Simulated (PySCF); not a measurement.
Molecule: `C[Si](C)(C)P`, C3H11PSi.

Bonds (- single, = double, # triple, : aromatic): C1-Si2, Si2-C3, Si2-C4, Si2-P5. C1 carries H6, H7, H8; C3 carries H9, H10, H11; C4 carries H12, H13, H14; P5 carries H15, H16.

Spin–spin couplings on one PBE0-D3(BJ)/def2-SVP geometry, PySCF 2.14, gas phase, non-relativistic, equivalent pairs averaged (spin–dipole term only in couplings to heteroatoms); isotopes 31P, 1H; basis pcJ-1.

Reference values (Hz): 1J(P5,H15) = 180.8 (measured; solution, benzene; James Dunlop Murdoch, Structures and Exchange Reactions of Silyl and Germyl Group V Derivatives, PhD thesis, University of Edinburgh, July 1972); 3J(P5,H6) = 6.8 (measured; solution, benzene; James Dunlop Murdoch, Structures and Exchange Reactions of Silyl and Germyl Group V Derivatives, PhD thesis, University of Edinburgh, July 1972).

**Question.** How do the couplings (Hz) change with the functional? Times are CPU seconds on 1 thread of an Arm Neoverse V1, shared host.

**Answer.** 
| functional | functions | 1J(P5,H15) | 3J(P5,H6) | mean abs. error | core-s |
| --- | --- | --- | --- | --- | --- |
| HF | 253 | 239.2 | 4.1 | 30.6 | 74 |
| LDA | 253 | 121.2 | 3.1 | 31.7 | 30 |
| PBE | 253 | 122.2 | 3.5 | 31.0 | 42 |
| KT2 | 253 | 164.2 | 3.5 | 9.9 | 42 |
| PBE0 | 253 | 143.2 | 3.5 | 20.4 | 70 |
| B97-2 | 253 | 181.0 | 4.3 | 1.3 | 73 |
| BHandHLYP | 253 | 188.3 | 4.1 | 5.1 | 69 |
| CAM-B3LYP | 253 | 147.6 | 3.9 | 18.1 | 100 |

Errors compare magnitudes, without vibrational corrections, and the largest couplings weigh most in the mean. Closest: B97-2; furthest: LDA.
